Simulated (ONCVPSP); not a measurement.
**Pseudopotential generation for hydrogen: ONCV, LDA (Perdew-Zunger), scalar-relativistic.**

ONCVPSP 4.0.1 was run on this input:

```
# ATOM AND REFERENCE CONFIGURATION
# atsym  z   nc   nv     iexc    psfile
  H 1.00    0    1        3      upf
#
#   n    l    f
    1    0    1.00
#
# PSEUDOPOTENTIAL AND OPTIMIZATION
# lmax
    1
#
#   l,   rc,      ep,       ncon, nbas, qcut
    0    1.45    0.00    4    9    6.70
    1    1.50    0.04    4    7    5.90
#
# LOCAL POTENTIAL
# lloc, lpopt,  rc(5),   dvloc0
    4    4    0.90   -1.00
#
# VANDERBILT-KLEINMAN-BYLANDER PROJECTORs
# l, nproj, debl
    0    2    1.50
    1    1    2.10
#
# MODEL CORE CHARGE
# icmod, fcfact, rcfact
    0    0.00    0.00
#
# LOG DERIVATIVE ANALYSIS
# epsh1, epsh2, depsh
   -2.00    5.00    0.02
#
# OUTPUT GRID
# rlmax, drl
    6.00    0.01
#
# TEST CONFIGURATIONS
# ncnf
    1
# nvcnf
#   n    l    f
    1
    1    0    0.50
#
```

Command:

```bash
oncvpsp.x < H.dat > H.out
```

Output (shortened: citation, most of the input echo, consistency checks and plot data are left out):

```
ONCVPSP  (Optimized Norm-Conservinng Vanderbilt PSeudopotential)
scalar-relativistic version 4.0.1

#   n    l    f        energy (Ha)
    1    0    1.00    -2.3366417E-01

Reference configufation results
  iterations    20
  all-electron total energy (Ha)   -4.45898895D-01

Begin loop to  construct optimized pseudo wave functions
and semi-local pseudopoentials for all angular momenta

   Wellstate for l =  0  n =  3
     eigenvalue =   1.2663
     asymptotic potential =   1.7663
     half-point radius =  4.3932

Calculating optimized projector #   1

 for l=   0

    Fraction of norm inside rc  0.492496
    Optimizing pswf for qcut=   6.69 a_B^-1,  ecut=  22.36 Ha
    Residual kinetic energy error=  3.25D-06 Ha

    Energy error per electron        Cutoff
         Ha          eV             Ha
         0.01000     0.27211        6.56
         0.00100     0.02721       11.94
         0.00010     0.00272       16.48
         0.00001     0.00027       20.29

Calculating optimized projector #   2

 for l=   0

    Fraction of norm inside rc  0.105628
    Optimizing pswf for qcut=   6.69 a_B^-1,  ecut=  22.36 Ha
    Residual kinetic energy error=  1.09D-05 Ha

    Energy error per electron        Cutoff
         Ha          eV             Ha
         0.01000     0.27211        7.36
         0.00100     0.02721       13.18
         0.00010     0.00272       18.15
         0.00001     0.00027       22.94

   Wellstate for l =  1  n =  2
     eigenvalue =   0.0400
     asymptotic potential =   0.5400
     half-point radius = 19.7774

Calculating optimized projector #   1

 for l=   1

    Fraction of norm inside rc  0.007354
    Optimizing pswf for qcut=   5.90 a_B^-1,  ecut=  17.38 Ha
    Residual kinetic energy error=  7.92D-08 Ha

    Energy error per electron        Cutoff
         Ha          eV             Ha
         0.01000     0.27211        0.31
         0.00100     0.02721        1.05
         0.00010     0.00272        3.14
         0.00001     0.00027        7.27

Construct Vanderbilt / Kleinmman-Bylander projectors

B matrix Hermiticity error, ll=   0
   1   2   -2.2232E-05

  Orthonormal projector coefficients -1.1565E+00 -3.1843E-01

Pseudoatom total energy   -0.445215

Diagnostic tests using Vanderbilt-Kleinman-Bylander pseudopotentials
  1 or more projectors used as specified by nproj input data

   l    rcore       rmatch      e in        delta e   norm test  slope test

   0   1.4531180   1.4972378  -0.2336642  -0.0000011   1.0000074   1.0000138
   0   1.4531180   1.4972378   1.2663358   0.0000007   1.0000666   1.0000666

   1   1.5062212   1.5519534   0.0400000   0.0000013   1.0000002   1.0000002

 Testing for bound ghosts
   n   l    E NL Schr. Eq   E Basis Diag.   E Cutoff

   1   0       -0.233665       -0.216997    164.52

 Testing for highly-localized positive-energy ghosts
       l    <radius>/rc     E Basis Diag.   E Cutoff

Test configuration 0

   n   l     f        eae           eps        diff
   1   0  1.0000   -0.23366417   -0.23366527   -1.10D-06

    Total energies and differences
      AE_ref= -4.45898895D-01  AE_tst= -4.45898895D-01  dif=  0.00D+00
      PS_ref= -4.45215144D-01  PS_tst= -4.45215144D-01  dif=  3.89D-16
      PSP excitation error= -3.89D-16

Test configuration 1

   n   l     f        eae           eps        diff
   1   0  0.5000   -0.45334714   -0.45273684    6.10D-04

    Total energies and differences
      AE_ref= -4.45898895D-01  AE_tst= -2.75206360D-01  dif=  1.71D-01
      PS_ref= -4.45215144D-01  PS_tst= -2.74641862D-01  dif=  1.71D-01
      PSP excitation error=  1.19D-04
```

The run took about 1.3 s on one core of a shared server CPU.
